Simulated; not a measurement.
Reactions of CH$_{7}$AsSi, SMILES `C[SiH2][AsH2]`.

Computed with an electronic-structure code on PBE0-D4/def2-TZVP structures; ΔE is electronic, products minus reactants. CCSD(T)/CBS is the MP2 limit (def2-TZVPP, def2-QZVPP) plus CCSD(T) − MP2 in def2-TZVPP, frozen cores. This one scheme is used for every species. For As, Se, V outer-core shells are correlated without core-valence functions, which leaves a few kJ/mol of doubt a bond. Scalar relativity is left out up to krypton. One conformer a species, not always the lowest.

(1) Order these by ΔE at CCSD(T)/CBS, lowest first. (An estimate is asked.)
A. `C[SiH2][AsH2]` + `[O]=[V]([OH])([Cl])[Cl]` → `O[SiH2][AsH2]` + `[CH3][V](=[O])([Cl])[Cl]`
B. `C[SiH2][AsH2]` + `CCCCN` → `CCCCNC` + `[SiH3][AsH2]`
C. `C[SiH2][AsH2]` + `BO` → `BO[SiH2]C` + `[AsH3]`
D. `C[SiH2][AsH2]` + `CC([SiH3])=S` → `C[SiH2]C(C)=S` + `[SiH3][AsH2]`
E. `C[SiH2][AsH2]` + `CO[SiH](Cl)Cl` → `CO[AsH2]` + `C[SiH2][SiH](Cl)Cl`
F. `C[SiH2][AsH2]` + `CSC(O)O` → `C[SiH2]C(O)O` + `CS[AsH2]`
G. `C[SiH2][AsH2]` + `O=C[SeH]` → `C[SiH2][Se]C=O` + `[AsH3]`

Largest T1 diagnostic: 0.032, for `[O]=[V]([OH])([Cl])[Cl]`, so its coupled-cluster energy is less sure.

Answers

(1) C (-58.4 kJ/mol), G (-35.6 kJ/mol), D (-7.1 kJ/mol), F (+9.5 kJ/mol), A (+27.5 kJ/mol), B (+69.1 kJ/mol), E (+171.0 kJ/mol).

Wall-clock times of runs on species here: CCSD(T)/def2-TZVPP single point (20 runs), 0.95 s to 5.9 min each. They ran on 2 to 4 threads of various AMD EPYC, Arm Neoverse and Intel Xeon processors (where recorded), plus one NVIDIA H100 GPU for one of the runs. Some shared hosts and GPUs; development build.
